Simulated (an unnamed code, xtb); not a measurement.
**Isomers of C6H6S2 in order of energy**

6 gas-phase structures of C6H6S2, from a drawn sample of its isomers (lower ones may exist). Each was relaxed with GFN2-xTB; where two conformers were screened, the lower at r2SCAN-D4/def2-SVP is listed:

A. `Sc1ccc(S)cc1`, a singlet
B. `C=CC1=CSSC=C1`, a singlet
C. `Sc1ccccc1S`, a singlet
D. `C=Cc1cscc1S`, a singlet
E. `Sc1cccc(S)c1`, a singlet
F. `C=CSc1ccsc1`, a singlet

Question: Estimate their order in r2SCAN-D4/def2-SVP energy at these geometries, lowest first.

Answer: Calculated order at r2SCAN-D4/def2-SVP: E (0.0), C (0.4), A (0.5), D (23.0), F (28.2), B (39.8) kcal/mol. Less than 1 kcal/mol parts E and C; C and A, so the order within those pairs means little.

Energies above the lowest of each column, in kcal/mol; the last columns are at PBE-D3(BJ)/def2-SVP geometries and were run for some of them only (a dash: not run or not comparable):

```csv
structure,GFN2-xTB,HF/STO-3G,r2SCAN-D4/def2-SVP,PBE-D3(BJ)/def2-SVP,CCSD(T)/def2-SVP + ΔMP2/def2-TZVPP
E,0.0,0.0,0.0,1.0,0.4
C,0.8,2.5,0.4,0.0,0.0
A,0.0,0.4,0.5,1.4,0.8
D,20.9,24.7,23.0,–,–
F,29.0,24.7,28.2,–,–
B,29.0,41.9,39.8,–,–
```

CCSD(T)/def2-SVP + ΔMP2/def2-TZVPP has A and C and E within 1 kcal/mol of each other at the bottom, and every level picks one of them. CCSD(T)/def2-SVP + ΔMP2/def2-TZVPP orders those it was run on as C (0.0), E (0.4), A (0.8) kcal/mol. Less than 1 kcal/mol parts C and E; E and A, so the order within those pairs means little. Flexible structures stand in one conformer each, not always the lowest. Frequencies (GFN2-xTB) were run for A, C, E alone. ΔMP2 is the change of the MP2 energy from the smaller to the larger basis.

Over these structures GFN2-xTB departs from r2SCAN-D4/def2-SVP by 3.0 kcal/mol on average once a common shift is removed. The r2SCAN-D4/def2-SVP energy: about 2.2 s on a shared host (unnamed code).

Hardware used for the timed runs behind this: 4 threads of Arm Neoverse V1. The machines were shared with other jobs. The unnamed code was a development build.
